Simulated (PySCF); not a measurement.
# UHF on Rn⁸²⁺ (radon, charge +82)

Configuration: [He] 2s2, closed-shell 1S. Computed with PySCF 2.14 in an uncontracted even-tempered set (17 s from 70 bohr⁻², ratio 2.2; 8 p from 110 bohr⁻², ratio 2.4; 5 d from 320 bohr⁻², ratio 2.4; 5 f from 480 bohr⁻², ratio 2.4; 4 g from 710 bohr⁻², ratio 2.4), with no relativity, point nucleus.

```
Total energy                                     : -9110.692384 hartree
One-electron energy                              : -9244.1828 hartree
Hartree (Coulomb) energy                         : 203.3548 hartree
Exchange energy                                  : -69.8644 hartree
Kinetic energy                                   : 9110.71755 hartree
⟨S²⟩                                             : 0.0000
⟨L²⟩                                             : 0.000
Sum of ⟨r⟩                                       : 0.1771 bohr
Sum of ⟨r²⟩                                      : 0.01259 bohr²
Density at the nucleus (Gaussians lack the cusp) : 445000 bohr⁻³
```

| shell | electrons | mean orbital energy (hartree) | rms radius, mean of both spins (bohr) |
| --- | --- | --- | --- |
| 1s | 2 | -3610.78647 | 0.0202 |
| 2s | 2 | -877.81452 | 0.0767 |

A non-relativistic calculation at this Z misses sizeable relativistic shifts.
